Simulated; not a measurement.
Results of a calculation; reference values are marked as such.
Species: Md14+. Configuration: [Hg] 5f6 6p1. Level of theory: Dirac Kohn-Sham, PBE, spin-unpolarised, spherical densities, finite nucleus; open shells fill j = l - 1/2 first; Fermi nuclear charge, rms radius 5.89 fm (estimated from 0.836 A^(1/3) + 0.57 fm) (a radial shooting solver on a logarithmic mesh with Libxc functionals).

Normalised radial functions P(r) = r R(r) (large component), r in bohr:

```
   r/bohr * 5p1/2, o 5d3/2, + 5f7/2 (the largest magnitude, 1.61, reaches the edge; | marks zero, & curves that meet)
 0.001013                             &*
 0.001351                             &*
 0.001787                             &*
 0.002384                             & *
 0.003154                             & *
 0.004207                             &  *
 0.005566                             &   *
 0.007423                             &    *
 0.009901                             &     *
   0.0131                             +o     *
  0.01747                             +o      *
  0.02312                             + o     *
  0.03083                             +   o *
  0.04113                             |+*   o
  0.05441                        *    |+       o
  0.07258                   *         |  +      o
  0.09603                   *         |    +  o
   0.1281                           * |o      +
   0.1708                     o       |          &
    0.226               o             |          +    *
   0.3015                    o        |   * +
   0.3989             *           +   |     o
    0.532  *            +             |                    o
   0.7039        *+                   |                      o
   0.9388           +        *        |              o
    1.252                  +        * |     o
    1.657                        +    *o
     2.21                            +&
    2.924                             &
      3.9                             &
```

5p1/2: eigenvalue -634.43 eV, 3 radial nodes at r = 0.0444, 0.134, 0.318 bohr, <r> = 0.568 bohr, 90 % of the charge inside 0.805 bohr. 5d3/2: eigenvalue -408.42 eV, 2 radial nodes at r = 0.134, 0.360 bohr, <r> = 0.691 bohr, 90 % of the charge inside 0.994 bohr. 5f7/2 (empty): eigenvalue -249.57 eV, 1 radial node at r = 0.363 bohr, <r> = 0.851 bohr, 90 % of the charge inside 1.26 bohr.

The calculation behind this needed 0.17 s on one thread (processor not recorded).
